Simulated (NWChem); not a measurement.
```csv
,SMILES,formula,geometry optimised at
A,[F][Al]([SiH3])[Cl],AlSiH3ClF,PBE0/def2-SVP
B,[OH][Hf]([F])=[S],HfHSOF,PBE0/def2-SVP
C,[SiH3][BiH2],SiBiH5,PBE0/def2-SVP
D,[In]([NH2])([CH3])[CH3],C2H8InN,PBE-D3(BJ)/def2-SVP
```

Question: Rank by dipole moment, lowest first, as NWChem gives it at PBE/def2-SVP; def2 core potentials past Kr. Flexible species stand in one conformer each, which need not be the lowest.

Answer: D (0.24 D), C (0.90 D), A (1.56 D), B (4.87 D)
